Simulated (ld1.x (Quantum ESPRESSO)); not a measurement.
## Which change was made? (At, TM)

```json
{"Element": "At", "Generator": "ld1.x (Quantum ESPRESSO) 7.5", "Type": "norm-conserving Troullier–Martins (Kleinman–Bylander form)", "Functional": "revPBE", "Relativity": "non-relativistic", "Frozen core": "[Xe] 4f14", "Valence charge": "17", "Reference configuration": "5d10 6s1 6p6", "Partial waves": "6p (bound): rc 2.05 bohr; 5d (bound): rc 1.75 bohr; 6s (bound): rc 1.75 bohr", "Local potential": "the s channel", "Core correction": "none"}
```

Cutoffs, loose and tight: the cutoffs (Ry, on a coarse ladder) from which the occupation-weighted sum of valence levels, in a spherical-Bessel basis at the reference potential, stays within 10 and 1 mRy of its value at 400 Ry. They do not see the model core or the augmentation charge, which bear on the density cutoff. Test errors are all-electron minus pseudo excitation energies from the reference, over the configurations 5d10 6s2 6p5; 5d10 6s2 6p4; 5d10 6s2 6p3; 5d10 6s2 6p4.5; 5d10 6s1 6p5; 5d9 6s2 6p6; 5d10 6s2 6p1; variants that change the core or the reference have their own tests.

The base gives: outcome: generated; cutoff, loose: 70 Ry; cutoff, tight: 110 Ry; bound ghosts: none; largest test error (meV): -262.

On the changes marked as counting shells twice: ld1.x takes every shell without a wave as core, so the model core holds the marked electrons as well and exchange and correlation see them twice. This cancels in the reference configuration, but the file is broken for other ones, and its errors say nothing about a proper core correction.

Question: After one change the result is: outcome: generated; cutoff, loose: 70 Ry; cutoff, tight: 140 Ry; bound ghosts: p; largest test error (meV): -228. Which change was it?
A. wave 6p (bound): rc 2.05 bohr becomes 6p (bound): rc 1.76 bohr
B. local potential the d channel
C. wave 5d (bound): rc 1.75 bohr becomes 5d (bound): rc 1.88 bohr
D. core [Kr] 4d10 4f14, valence charge 25; reference 5s2 5p6 5d10 6s2 6p3; waves now 5s (bound): rc 1.50 bohr; 5p (bound): rc 1.40 bohr; 5d (bound): rc 1.75 bohr; local potential the d channel; core correction full core density, not smoothed (it rises at the typed radius of 1.20 bohr, so ld1.x skipped the fit) (6p, 6s counted twice)
E. wave 6s (bound): rc 1.75 bohr becomes 6s (bound): rc 1.44 bohr

Answer: A. The others give: core [Kr] 4d10 4f14, valence charge 25; reference 5s2 5p6 5d10 6s2 6p3; waves now 5s (bound): rc 1.50 bohr; 5p (bound): rc 1.40 bohr; 5d (bound): rc 1.75 bohr; local potential the d channel; core correction full core density, not smoothed (it rises at the typed radius of 1.20 bohr, so ld1.x skipped the fit) (6p, 6s counted twice) → outcome: generated, misses its reference levels by 4.65 eV; cutoff, loose: 90 Ry; cutoff, tight: 140 Ry; bound ghosts: none; largest test error (meV): -3866 | wave 5d (bound): rc 1.75 bohr becomes 5d (bound): rc 1.88 bohr → outcome: generated; cutoff, loose: 60 Ry; cutoff, tight: 100 Ry; bound ghosts: none; largest test error (meV): -248 | local potential the d channel → outcome: generated; cutoff, loose: 70 Ry; cutoff, tight: 110 Ry; bound ghosts: s, p; largest test error (meV): -251 | wave 6s (bound): rc 1.75 bohr becomes 6s (bound): rc 1.44 bohr → outcome: generated; cutoff, loose: 100 Ry; cutoff, tight: 160 Ry; bound ghosts: p, s (extra level of the local part); largest test error (meV): +1441.

Run times: 6 timed runs behind this took 2.2 to 3.9 s of wall time each (median 2.3 s), on one thread (processor not recorded).
